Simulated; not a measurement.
The same silylene extrusion along the group O, S, Se.

Isolated molecules relaxed with PBE0-D4/def2-TZVP; ΔE leaves out vibrations. CCSD(T)/CBS is the MP2 limit (def2-TZVPP, def2-QZVPP) plus CCSD(T) − MP2 in def2-TZVPP, frozen cores. This one scheme is used for every species. Functionals use def2-TZVPP. For Se outer-core shells are correlated without core-valence functions, which leaves a few kJ/mol of doubt a bond. Scalar relativity is left out up to krypton. Each species was taken in one conformer, which may not be the lowest. Close contacts that the SMILES don't draw, and that count in the energies: S···B 2.08 Å in `B[SiH](F)S`; Se···B 2.25 Å in `B[SiH](F)[SeH]`.

| reaction | r2SCAN-D4 (kcal/mol) | ωB97X-V (kcal/mol) | CCSD(T)/CBS(def2) (kcal/mol) |
| --- | --- | --- | --- |
| `B[SiH](O)F` → `BO` + `F[SiH]` | 37.3 | 35.5 | 33.7 |
| `B[SiH](F)S` → `BS` + `F[SiH]` | 44.1 | 38.2 | 36.1 |
| `B[SiH](F)[SeH]` → `B[SeH]` + `F[SiH]` | 48.1 | 42.2 | 40.1 |

Largest T1 diagnostic: 0.015, for `F[SiH]`.

Wall times of runs on species here: CCSD(T)/def2-QZVPP single point (4 runs), 4.4 s to 3.2 min each. They ran on 2 threads of AMD EPYC 7R13 (where recorded). Some shared hosts; development build.
